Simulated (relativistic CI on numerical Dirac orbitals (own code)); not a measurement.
Radial Dirac CI calculation of Fr17+.

Command:

```sh
python run_levels.py task.json out
```

Input:

```
atom Fr  Z=87  charge=17  electrons=70
nucleus A=223  rms_radius_fm=5.6951
hamiltonian dirac-coulomb  breit=on  qed=on  c_scale=1
orbitals kli  potential=per-configuration
slater_scale 0.6
correlation none
mixing on
grid step=0.0125 r_max=14.4
scf mixing=0.4 start=green max_iterations=150 tolerance=2e-08 node_fill=0.01
configurations
  [Xe] 4f14 5d2
  [Xe] 4f14 5d 5f
  [Kr] 4d10 4f14 5s2 5p5 5d3
  [Xe] 4f14 5d 6s
  [Xe] 4f14 5f2
end
```

Output:

```
SCF 1: [Xe] 4f14 5d2
 iter      energy (Ha)   residual   last orbital (Ha)
    1    -23918.408163   6.91e+00    -26.85922
    2    -24158.390677   3.06e+00    -18.88400
    3    -24209.836511   4.56e-01    -13.89887
    4    -24211.409907   3.74e-01    -14.07930
    5    -24212.140797   3.26e-02    -13.54584
    6    -24212.147938   6.53e-03    -13.52211
    7    -24212.148307   1.46e-03    -13.51785
    8    -24212.148294   2.81e-05    -13.51910
    9    -24212.148294   8.20e-05    -13.51911
   10    -24212.148295   2.63e-07    -13.51903
   11    -24212.148295   4.18e-07    -13.51903
   12    -24212.148295   2.74e-10    -13.51903
SCF 2: [Xe] 4f14 5d 5f
 iter      energy (Ha)   residual   last orbital (Ha)
    1    -23913.609941   6.93e+00    -21.84572
    2    -24154.610191   3.06e+00    -14.27685
    3    -24206.035941   4.58e-01    -10.04680
    4    -24207.612529   3.69e-01    -10.20941
    5    -24208.313558   2.88e-02     -9.78987
    6    -24208.319409   7.24e-03     -9.77132
    7    -24208.319824   1.46e-03     -9.76791
    8    -24208.319802   3.40e-05     -9.76882
    9    -24208.319802   8.97e-05     -9.76882
   10    -24208.319804   6.40e-07     -9.76875
   11    -24208.319804   3.85e-07     -9.76875
   12    -24208.319804   1.22e-09     -9.76875
SCF 3: [Kr] 4d10 4f14 5s2 5p5 5d3
 iter      energy (Ha)   residual   last orbital (Ha)
    1    -23914.234071   6.91e+00    -26.85922
    2    -24154.631686   3.05e+00    -18.87259
    3    -24206.070032   4.53e-01    -13.89549
    4    -24207.621032   3.65e-01    -14.08221
    5    -24208.322589   3.10e-02    -13.55477
    6    -24208.329231   6.49e-03    -13.53251
    7    -24208.329576   1.41e-03    -13.52838
    8    -24208.329557   2.28e-05    -13.52958
    9    -24208.329557   7.87e-05    -13.52960
   10    -24208.329559   4.12e-07    -13.52952
   11    -24208.329559   4.38e-07    -13.52952
   12    -24208.329559   2.94e-10    -13.52952
SCF 4: [Xe] 4f14 5d 6s
 iter      energy (Ha)   residual   last orbital (Ha)
    1    -23920.705028   6.90e+00    -17.30042
    2    -24156.072509   3.06e+00    -13.43000
    3    -24206.880512   4.52e-01    -10.84377
    4    -24208.370314   3.75e-01    -10.87944
    5    -24209.104157   3.03e-02    -10.59078
    6    -24209.110023   8.62e-03    -10.57440
    7    -24209.110640   1.93e-03    -10.57217
    8    -24209.110642   2.29e-05    -10.57287
    9    -24209.110643   5.04e-05    -10.57287
   10    -24209.110643   1.82e-06    -10.57283
   11    -24209.110643   4.18e-07    -10.57283
   12    -24209.110643   1.34e-09    -10.57283
SCF 5: [Xe] 4f14 5f2
 iter      energy (Ha)   residual   last orbital (Ha)
    1    -23908.758616   6.93e+00    -21.84572
    2    -24150.786763   3.06e+00    -14.27201
    3    -24202.236023   4.52e-01    -10.07279
    4    -24203.775008   3.57e-01    -10.24014
    5    -24204.435300   2.69e-02     -9.82657
    6    -24204.440622   7.22e-03     -9.80922
    7    -24204.440989   1.41e-03     -9.80584
    8    -24204.440959   3.24e-05     -9.80670
    9    -24204.440958   9.44e-05     -9.80672
   10    -24204.440960   4.62e-07     -9.80665
   11    -24204.440960   4.83e-07     -9.80665
   12    -24204.440960   1.26e-09     -9.80665
orbital energies (Ha): 4d5/2 -32.9191  4f5/2 -22.0994  4f7/2 -21.8118  5s -20.3125  5p1/2 -18.3405  5p3/2 -16.8132  5d3/2 -13.7788  5d5/2 -13.5190
configuration averages (Ha): Dirac-Coulomb, Breit, QED
  5p6 5d2                     -24212.148295   30.599747   21.317031
  5p6 5d 5f                   -24208.319804   30.592662   21.317255
  5p5 5d3                     -24208.329559   30.584414   21.314447
  5p6 5d 6s                   -24209.110643   30.601534   21.325043
  5p6 5f2                     -24204.440960   30.585570   21.317484
levels: no., configuration, term, J, E (cm-1), weight
   1 5p6 5d2                3F   2                0.0  0.75
   2 5p6 5d2                3P   0            20608.4  0.73
   3 5p6 5d2                3F   3            50949.6  1.00
   4 5p6 5d2                3P   2            60724.3  0.49
   5 5p6 5d2                3P   1            64016.8  1.00
   6 5p6 5d2                1G   4            64491.2  0.66
   7 5p6 5d2                3F   4           110344.9  0.66
   8 5p6 5d2                3P   2           117033.9  0.48
   9 5p6 5d2                1S   0           139665.9  0.73
  10 5p5 5d3                3D*  2           668632.5  0.26
  11 5p5 5d3                5D*  1           672551.8  0.33
  12 5p5 5d3                5D*  0           677113.9  0.60
  13 5p5 5d3                3F*  3           682287.0  0.24
  14 5p6 5d 6s              3D   1           704743.0  1.00
lowest total energy -24160.554499 Ha
end: converged
```

Against the reference input this run has: node fill of the KLI weights 0.01, Slater scale 0.6. The reference run ends at -24160.587497 Ha with Breit and QED terms.
